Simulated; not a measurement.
Compare A (`N[Si](N)(F)CF`) with its isomer B (`NC(F)(F)N[SiH3]`).

Program: an electronic-structure code. Geometries: PBE0-D4/def2-TZVP. ΔE: electronic, gas phase. CCSD(T)/CBS is the MP2 limit (def2-TZVPP, def2-QZVPP) plus CCSD(T) − MP2 in def2-TZVPP, frozen cores. Functionals use def2-TZVPP. B3LYP here is the variant with VWN-RPA as its local correlation; programs differ in this. Each species was taken in one conformer, which may not be the lowest.

Question: Which is lower in electronic energy at CCSD(T)/CBS, and by how much? (Estimate.)

Answer: the program gave: A, by 72.6 kcal/mol.

Question: Give E(B) − E(A) in kcal/mol with B3LYP, B2PLYP, CCSD/def2-TZVPP, B3LYP-D4, MP2/def2-TZVPP, CCSD(T)/def2-TZVPP, HF/def2-TZVPP. (Estimate.)

Answer: the program gave: B3LYP 70.1, B2PLYP 71.0, CCSD/def2-TZVPP 69.9, B3LYP-D4 70.1, MP2/def2-TZVPP 71.9, CCSD(T)/def2-TZVPP 69.0, HF/def2-TZVPP 69.2. None reverses the order clearly.

Largest T1 diagnostic: 0.011.

From PBE to PBE0 (25 % exact exchange), in def2-TZVPP and without D4, E(B) − E(A) moves by +1.2 kcal/mol.

Wall-clock times of runs on species here (12 atoms): PBE0-D4/def2-TZVPP single point (2 runs), 9.6 to 14 s each; CCSD(T)/def2-TZVPP single point (2 runs), 7.5 to 8.4 min each. They ran on 4 threads of Intel Xeon at 2.5 GHz. The hosts were shared, so the times are rough. The program was a development build.
